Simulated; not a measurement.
Program: an electronic-structure code. Geometries: PBE0-D4/def2-TZVP. ΔE: electronic, gas phase. CCSD(T)/CBS adds triple-zeta CCSD(T) − MP2 to the extrapolated MP2 energy (def2 sets, frozen cores). This one scheme is used for every species. DFT in def2-TZVPP. B3LYP here is the variant with VWN-RPA as its local correlation; programs differ in this. Each species was taken in one conformer, which may not be the lowest.

Consider the formal hydrolysis of a C–C bond: `CCCCCCCCCCCC` + H₂O → `CCCCCCCCO` + `CCCC`.

`CCCCCCCCCCCC`:

```xyz
38

C    -2.088    3.739   -0.498
C    -0.797    3.013   -0.165
C    -0.442    1.937   -1.177
C     0.823    1.171   -0.831
C     1.197    0.132   -1.875
C     2.445   -0.676   -1.542
C     2.387   -1.532   -0.279
C     1.324   -2.633   -0.286
C    -0.047   -2.248    0.263
C    -0.058   -1.997    1.764
C    -1.435   -1.666    2.327
C    -1.990   -0.331    1.858
H    -2.028    4.222   -1.477
H    -2.933    3.044   -0.526
H    -2.319    4.511    0.240
H     0.027    3.733   -0.102
H    -0.877    2.559    0.829
H    -1.278    1.231   -1.262
H    -0.334    2.393   -2.169
H     0.691    0.693    0.146
H     1.656    1.875   -0.709
H     1.357    0.640   -2.834
H     0.349   -0.542   -2.041
H     2.674   -1.331   -2.391
H     3.294    0.012   -1.456
H     3.371   -1.996   -0.159
H     2.261   -0.894    0.601
H     1.211   -3.006   -1.311
H     1.689   -3.485    0.300
H    -0.429   -1.369   -0.262
H    -0.752   -3.059    0.045
H     0.631   -1.182    2.015
H     0.332   -2.888    2.269
H    -1.379   -1.664    3.420
H    -2.134   -2.468    2.062
H    -2.957   -0.119    2.320
H    -1.312    0.486    2.120
H    -2.133   -0.305    0.775
```

H₂O:

Cartesian coordinates in Å:
```
O -0.347 -0.069 -0.163
H -0.118 -0.119 0.768
H 0.465 0.188 -0.605
```

`CCCCCCCCO`:

Z-matrix (Å, degrees):
```
C
C 1 1.520
H 1 1.093 2 111.8
H 1 1.093 2 111.0 3 -119.7
H 1 1.094 2 111.3 3 120.4
C 2 1.525 1 115.2 3 -64.0
H 2 1.097 1 109.1 3 58.5
H 2 1.095 1 109.1 3 173.7
C 6 1.531 2 115.0 1 60.6
H 6 1.094 2 107.7 1 -177.4
H 6 1.097 2 109.4 1 -62.8
C 9 1.523 6 114.3 2 -95.3
H 9 1.096 6 109.5 2 143.7
H 9 1.096 6 108.9 2 28.5
C 12 1.523 9 114.1 6 179.6
H 12 1.096 9 108.1 6 -58.9
H 12 1.095 9 110.3 6 56.5
C 15 1.521 12 114.2 9 -68.8
H 15 1.098 12 109.3 9 54.1
H 15 1.096 12 108.1 9 169.6
C 18 1.517 15 113.5 12 179.6
H 18 1.096 15 109.6 12 -58.5
H 18 1.095 15 110.1 12 58.8
O 21 1.413 18 113.6 15 63.9
H 21 1.100 18 109.7 15 -60.5
H 21 1.092 18 109.9 15 -178.1
H 24 0.960 21 108.3 18 -66.4
```

`CCCC`:

Cartesian coordinates in Å:
```
C 1.380 1.150 -0.750
C 0.125 0.750 0.004
C -0.125 -0.750 -0.006
C -1.380 -1.150 0.751
H 1.324 0.843 -1.799
H 1.537 2.231 -0.729
H 2.267 0.677 -0.318
H -0.744 1.261 -0.427
H 0.192 1.096 1.043
H 0.744 -1.261 0.424
H -0.194 -1.095 -1.044
H -2.267 -0.676 0.321
H -1.321 -0.845 1.800
H -1.537 -2.231 0.729
```

Question: Is it downhill or uphill in electronic energy at CCSD(T)/CBS, and by how much? (Best estimate.)

Answer: The calculation gave: Uphill: ΔE = +12.6 kcal/mol.

Question: What do these levels give: r2SCAN-D4, PBE0-D4, B3LYP-D4, ωB97X-V, ωB97M-V, PBE, PBE0, B3LYP, HF/def2-TZVPP, CCSD/def2-TZVPP, HF/def2-QZVPP, SCS-MP2/def2-QZVPP? (Estimate.)

Answer: the program gave: r2SCAN-D4 9.7, PBE0-D4 10.7, B3LYP-D4 9.6, ωB97X-V 10.0, ωB97M-V 10.8, PBE 6.4, PBE0 7.4, B3LYP 4.6, HF/def2-TZVPP 3.7, CCSD/def2-TZVPP 10.8, HF/def2-QZVPP 3.8, SCS-MP2/def2-QZVPP 11.7 kcal/mol.

Largest T1 diagnostic among the species: 0.009.

The D4 term adds +5.0 kcal/mol with B3LYP and +3.3 kcal/mol with PBE0; it sums over pairs of atoms, weighted by their polarisabilities, and B3LYP, whose exchange is more repulsive, gets the larger term. In def2-TZVPP, CCSD(T) changes the Hartree–Fock value by +8.1 kcal/mol (the triples alone add +0.9 kcal/mol) and MP2 changes it by +10.0 kcal/mol.

Wall times of runs on species here (3 to 38 atoms): CCSD(T)/def2-QZVPP single point, 1.4 s on 2 threads; r2SCAN-D4/def2-TZVPP single point (4 runs), 0.45 to 7 s each on 2 to 11 threads, plus one NVIDIA H100 GPU for 2 of the runs; wB97X-V/def2-TZVPP single point (4 runs), 0.5 to 12 s each on 2 to 11 threads, plus one NVIDIA H100 GPU for 2 of the runs; wB97M-V/def2-TZVPP single point (4 runs), 0.55 to 13 s each on 2 to 11 threads, plus one NVIDIA H100 GPU for 2 of the runs; PBE0-D4/def2-TZVP relaxation (4 runs), 0.8 to 93 s each on 2 to 11 threads, plus one NVIDIA H100 GPU for 2 of the runs; PBE0-D4/def2-TZVP vibrational analysis (2 runs), 0.8 s to 3.1 min each on 2 threads. The processor was AMD EPYC 7R13 (where recorded). Some hosts and some GPUs were shared with other jobs. The program was a development build.
